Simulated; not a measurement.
`[NH2][Ga]([F])[Cl]` + `O=C/C=C\O` → `[F][Ga-]1([Cl])[O]C=CC=[O+]1` + NH₃ at 298.15 K and 1 bar (ligand exchange at a Ga–N bond).

Gas-phase electronic energies from the program, PBE0-D4/def2-TZVP geometries. CCSD(T)/CBS adds triple-zeta CCSD(T) − MP2 to the extrapolated MP2 energy (def2 sets, frozen cores). This one scheme is used for every species. For Ga outer-core shells are correlated without core-valence functions, which leaves a few kJ/mol of doubt a bond. Scalar relativity is left out up to krypton. Each species was taken in one conformer, which may not be the lowest.

| species | CCSD(T)/CBS energy (Eh) | H − E (kJ/mol) | S (J/(mol·K)) |
| --- | --- | --- | --- |
| `[NH2][Ga]([F])[Cl]` | -2539.54166 | 94.1 | 335.8 |
| `O=C/C=C\O` | -266.88308 | 192.4 | 289.0 |
| `[F][Ga-]1([Cl])[O]C=CC=[O+]1` | -2749.96297 | 188.6 | 397.4 |
| NH₃ | -56.50880 | 100.5 | 192.4 |

H − E and S are ideal-gas, rigid-rotor, harmonic terms from PBE0-D4/def2-TZVP, for one conformer and one mirror image of each species. 1 Eh = 2625.50 kJ/mol, R = 8.31446 J/(mol·K).

Question: By hand: ΔE, ΔH, ΔS and ΔG.

Answer: ΔE = (-2749.96297) + (-56.50880) − (-2539.54166) − (-266.88308) = -0.04703 Eh = -123.5 kJ/mol. Δ(H − E) = 188.6 + 100.5 − 94.1 − 192.4 = 2.6, so ΔH = -120.9 kJ/mol. ΔS = 397.4 + 192.4 − 335.8 − 289.0 = -35.0 J/(mol·K). ΔG = -120.9 − 298.15 × (-35.0)/1000 = -110.5 kJ/mol.

Question: By hand: the equilibrium constant, and the temperature at which ΔG would vanish if ΔH and ΔS stayed fixed.

Answer: log₁₀ K = −ΔG/(RT ln 10) = 19.4. ΔG = 0 at ΔH/ΔS = 3454 K, far beyond where these terms or the molecules hold.

ΔH outweighs TΔS. A doubt of 5 kJ/mol in ΔE shifts log₁₀ K by 0.9 here. Other conformers and mirror images would add mixing entropy, several J/(mol·K) or more a flexible species. Modes under 60 cm⁻¹, often nearly free rotors, make the harmonic entropy too high. These are equilibria of isolated gas molecules and say nothing of rates. Largest T1 diagnostic: 0.018 (customary marks: 0.02 for closed shells, 0.045 for open ones).

Wall times of runs on species here (4 to 11 atoms): PBE0-D4/def2-TZVP relaxation (4 runs), 2.4 to 34 s each on 2 threads, plus one NVIDIA H100 GPU for one of the runs; PBE0-D4/def2-TZVP vibrational analysis (4 runs), 7.5 s to 4.3 min each on 2 threads, plus one NVIDIA H100 GPU for one of the runs. The processor was AMD EPYC 7R13 (where recorded). Some hosts and some GPUs were shared, and the program was a development build.
